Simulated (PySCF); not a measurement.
## How methods differ on the ionisation energy of Po³⁺

Po³⁺ [Xe] 4f14 5d10 6s2 6p1 [6p1/2^1, M_J = 1/2] → Po⁴⁺ [Xe] 4f14 5d10 6s2, as a difference of total energies. All numbers are calculated (PySCF 2.14, the two-component X2C-1e Hamiltonian, in x2c-TZVPall-2c (11s11p9d3f, 110 functions)). Correlated levels: [Kr] 4d10 4f14 frozen; the 24 highest virtual spinors dropped. "Screened" scales the spin-orbit matrix elements by Boettger's factors to mimic the two-electron term; Breit and QED terms are absent.

| method | ionisation energy (eV) |
| --- | --- |
| GHF (spin-free) | 34.245 |
| GMP2 (spin-free) | 34.670 |
| GHF (screened spin-orbit) | 36.836 |
| GMP2 (screened spin-orbit) | 37.184 |

Q: How much does correlation contribute at GMP2 (screened spin-orbit)?

A: 37.184 − (36.836) = 0.348 eV, measured against GHF (screened spin-orbit).

The spin-free rows lack the spin-orbit shift.

Errors of the correlated levels include the incompleteness of this basis and the frozen core.

For comparison: 36 ± 1.7 eV (theoretical estimate listed by NIST; NIST Atomic Spectra Database, ionization energies).
